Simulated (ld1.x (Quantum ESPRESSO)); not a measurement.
How hard is this actinium TM potential?

| Quantity | Value |
| --- | --- |
| Element | Ac |
| Generator | ld1.x (Quantum ESPRESSO) 7.5 |
| Type | norm-conserving Troullier–Martins (Kleinman–Bylander form) |
| Functional | PBE |
| Relativity | scalar-relativistic |
| Frozen core | [Xe] 4f14 5d10 6s2 |
| Valence charge | 9 |
| Reference configuration | 5f0 6p6 6d1 7s0 7p0 (charge +2) |
| Partial waves | 6p (bound): rc 2.15 bohr; 6d (bound): rc 3.50 bohr; 5f (bound, empty): rc 2.95 bohr; 7s (bound, empty): rc 3.50 bohr |
| Local potential | the s channel |
| Core correction | none |

The pseudo-atom Hamiltonian at the reference potential is diagonalised in spherical Bessel functions j_l(qr) that vanish at 20 bohr, with q² up to the cutoff. All-electron valence levels (Ry): 6p -2.3878, 7p -0.7082, 6d -0.9819, 5f -0.8916, 7s -1.0231.

How do the lowest levels (Ry) of each channel move with the cutoff, and are there ghosts?

| cutoff (Ry) | p #1 | p #2 | d #1 | d #2 | f #1 | s #1 | Σ f·Δε (mRy) |
| --- | --- | --- | --- | --- | --- | --- | --- |
| 8 | -2.3035 | -0.6542 | -0.9807 | -0.3896 | -0.3377 | -1.0228 | 506.5 |
| 10 | -2.3149 | -0.6560 | -0.9818 | -0.3896 | -0.3395 | -1.0229 | 437.1 |
| 12 | -2.3376 | -0.6577 | -0.9818 | -0.3896 | -0.3443 | -1.0230 | 300.7 |
| 18 | -2.3804 | -0.6594 | -0.9819 | -0.3896 | -0.4686 | -1.0231 | 44.0 |
| 21 | -2.3844 | -0.6595 | -0.9819 | -0.3896 | -0.6309 | -1.0231 | 20.2 |
| 25 | -2.3850 | -0.6595 | -0.9819 | -0.3896 | -0.8034 | -1.0231 | 16.3 |
| 30 | -2.3856 | -0.6596 | -0.9819 | -0.3896 | -0.8701 | -1.0231 | 13.1 |
| 35 | -2.3867 | -0.6596 | -0.9819 | -0.3896 | -0.8879 | -1.0231 | 6.1 |
| 45 | -2.3876 | -0.6597 | -0.9819 | -0.3896 | -0.8914 | -1.0231 | 0.7 |
| 50 | -2.3877 | -0.6597 | -0.9819 | -0.3896 | -0.8915 | -1.0231 | 0.5 |
| 55 | -2.3877 | -0.6597 | -0.9819 | -0.3896 | -0.8915 | -1.0231 | 0.5 |
| 400 | -2.3878 | -0.6597 | -0.9819 | -0.3896 | -0.8916 | -1.0231 | 0.0 |

Result: no extra level below or beside the all-electron valence levels (p, d, f, s tested); 10 mRy is reached at 35 Ry and 1 mRy at 45 Ry.

Its largest configuration-test error is -429 meV.

Timing: the calculation behind this took 5.9 s of wall time on one thread (processor not recorded).
